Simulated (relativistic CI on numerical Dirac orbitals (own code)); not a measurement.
Calculated levels, Es⁹⁴⁺

Calculated at this level of theory: Dirac-Coulomb-Breit CI, KLI orbitals optimised for each configuration, model QED (radiative potential, 1s self-energy scaled to tabulated hydrogen-like ionisation energies), unscaled Slater integrals (own radial code, finite nucleus).

CI space (outside the closed core 1s2): 2s2.2p, 2s.2p2, 2p3, 2s2.3s, 2s2.3p, 2p2.3s, 2s2.3d, 2p2.3p, 2p2.3d, 2s.2p.3s, 2s.2p.3p, 2s.2p.3d, 2s2.4s, 2s2.4p, 2s2.4d, 2s2.4f. Levels of other configurations are missing.

| No. | Configuration | Term | J | E (eV) | % | Lifetime (s) | jj configuration (%) |
| --- | --- | --- | --- | --- | --- | --- | --- |
| 41 | 2s.2p.3d | 2P° | 3/2 | 24597.2 | 21 | 2.87e-16 | 2s 2p1/2 3d5/2 (54) |
| 42 | 2p2(1S).3d | 2D | 3/2 | 24633.7 | 43 | 9.53e-16 | 2p1/2^2 3d3/2 (99) |
| 43 | 2p2(1S).3d | 2D | 5/2 | 25049.9 | 37 | 1.88e-16 | 2p1/2^2 3d5/2 (99) |
| 44 | 2s.2p.3s | 4P° | 5/2 | 28084.3 | 100 | 1.10e-15 | 2s 2p3/2 3s (100) |
| 45 | 2s.2p.3s | 2P° | 3/2 | 28130.2 | 74 | 6.15e-16 | 2s 2p3/2 3s (100) |
| 46 | 2s.2p.3s | 2P° | 1/2 | 28235.7 | 89 | 5.08e-16 | 2s 2p3/2 3s (100) |
| 47 | 2s.2p.3p | 2D | 5/2 | 28241.8 | 44 | 5.08e-16 | 2s 2p3/2 3p1/2 (100) |
| 48 | 2s.2p.3p | 4P | 3/2 | 28245.2 | 45 | 1.28e-15 | 2s 2p3/2 3p1/2 (100) |
| 49 | 2s.2p.3s | 2P° | 3/2 | 28251.1 | 82 | 9.35e-16 | 2s 2p3/2 3s (100) |
| 50 | 2s.2p.3p | 2P | 1/2 | 28379.0 | 45 | 4.42e-16 | 2s 2p3/2 3p1/2 (99) |
| 51 | 2s.2p.3p | 2D | 3/2 | 28380.3 | 61 | 6.68e-16 | 2s 2p3/2 3p1/2 (99) |
| 52 | 2p2(3P).3s | 4P | 3/2 | 28564.0 | 88 | 1.12e-15 | 2p1/2 2p3/2 3s (100) |
| 53 | 2p2(1D).3s | 2D | 5/2 | 28579.2 | 66 | 1.02e-15 | 2p1/2 2p3/2 3s (100) |
| 54 | 2p2(3P).3s | 2P | 1/2 | 28580.5 | 66 | 5.72e-16 | 2p1/2 2p3/2 3s (99) |
| 55 | 2p2(1D).3s | 2D | 3/2 | 28592.7 | 64 | 6.01e-16 | 2p1/2 2p3/2 3s (100) |
| 56 | 2p2(3P).3p | 4P° | 1/2 | 28663.9 | 50 | 3.05e-16 | 2p1/2 2p3/2 3p1/2 (100) |
| 57 | 2p2(3P).3p | 4D° | 3/2 | 28668.4 | 53 | 3.05e-16 | 2p1/2 2p3/2 3p1/2 (100) |
| 58 | 2p2(1D).3p | 2F° | 5/2 | 28677.4 | 51 | 3.05e-16 | 2p1/2 2p3/2 3p1/2 (100) |
| 59 | 2p2(1D).3p | 2P° | 3/2 | 28770.4 | 43 | 3.10e-16 | 2p1/2 2p3/2 3p1/2 (99) |
| 60 | 2s2.4s | 2S | 1/2 | 29286.0 | 100 | 1.11e-15 | 4s (100) |
| 61 | 2s2.4p | 2P° | 1/2 | 29343.6 | 100 | 2.09e-15 | 4p1/2 (100) |
| 62 | 2s.2p.3p | 4D | 7/2 | 29957.2 | 100 | 1.83e-14 | 2s 2p3/2 3p3/2 (100) |
| 63 | 2s.2p.3p | 2P | 3/2 | 29975.2 | 55 | 9.16e-16 | 2s 2p3/2 3p3/2 (100) |
| 64 | 2s.2p.3p | 4P | 5/2 | 30003.5 | 53 | 1.00e-15 | 2s 2p3/2 3p3/2 (100) |
| 65 | 2s.2p.3p | 2S | 1/2 | 30012.1 | 47 | 5.65e-16 | 2s 2p3/2 3p3/2 (100) |
| 66 | 2s.2p.3d | 4D° | 5/2 | 30056.0 | 43 | 1.59e-16 | 2s 2p3/2 3d3/2 (100) |
| 67 | 2s2.4p | 2P° | 3/2 | 30064.3 | 89 | 1.07e-15 | 4p3/2 (89) |
| 68 | 2s.2p.3d | 2F° | 7/2 | 30066.1 | 48 | 1.67e-16 | 2s 2p3/2 3d3/2 (100) |
| 69 | 2s.2p.3d | 4D° | 3/2 | 30066.6 | 38 | 1.64e-16 | 2s 2p3/2 3d3/2 (89) |
| 70 | 2s.2p.3d | 4P° | 1/2 | 30077.9 | 81 | 1.62e-16 | 2s 2p3/2 3d3/2 (100) |

Energies count from the lowest computed level; ° marks odd parity; lifetimes are radiative, by E1, M1, E2, M2 decay to levels of this space only. Percentages are summed over parent terms; the parents shown are those of the largest component, closed shells are left out there. Filled j subshells are mostly left out of the jj labels.

The mean weight of the leading LS term, summed over parents, in these 30 levels is 63 %, and that of the leading jj configuration (from the same eigenvectors) 97 %, so jj coupling describes them better and the LS labels are nominal.

At this charge energies of transitions that change n are usually good to better than 1 %, and those within a shell (Δn = 0) to a few per cent.

LS names give the leading component of a level, which can be under half, so a name can repeat, a term be missing and a line seem to break the LS rules.

Cost: the run behind this took 0.7 s (wall time) on one thread (processor not recorded).
